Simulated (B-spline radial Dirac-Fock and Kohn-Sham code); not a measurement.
Scattering functions of Ds⁹⁵⁺

System: Ds⁹⁵⁺, [Ne] 3s2 3p3 (predicted ground configuration).

Method: Dirac-Fock densities. Computed with a radial B-spline solver. f₀ is the Fourier transform of the spherical electron density, S the Waller-Hartree incoherent function, and s = sin θ/λ.

```
s (Å⁻¹)      f₀      S
      0  15.000  0.000
   0.05  14.998  0.002
    0.1  14.994  0.008
   0.15  14.986  0.018
    0.2  14.975  0.032
   0.25  14.961  0.049
    0.3  14.944  0.071
   0.35  14.924  0.097
    0.4  14.901  0.126
   0.45  14.875  0.159
    0.5  14.846  0.196
    0.6  14.780  0.280
    0.7  14.701  0.377
    0.8  14.612  0.488
    0.9  14.512  0.611
      1  14.402  0.746
    1.1  14.283  0.891
    1.2  14.154  1.045
    1.4  13.870  1.379
    1.6  13.557  1.738
    1.8  13.219  2.115
      2  12.860  2.504
    2.5  11.910  3.479
      3  10.940  4.404
    3.5  10.008  5.238
      4   9.156  5.970
      5   7.752  7.167
      6   6.722  8.112
```

f₀ starts at the number of electrons, 15, and has fallen to half at s ≈ 5.24 Å⁻¹. The sum of ⟨r²⟩ over the electrons is 0.08426 bohr².
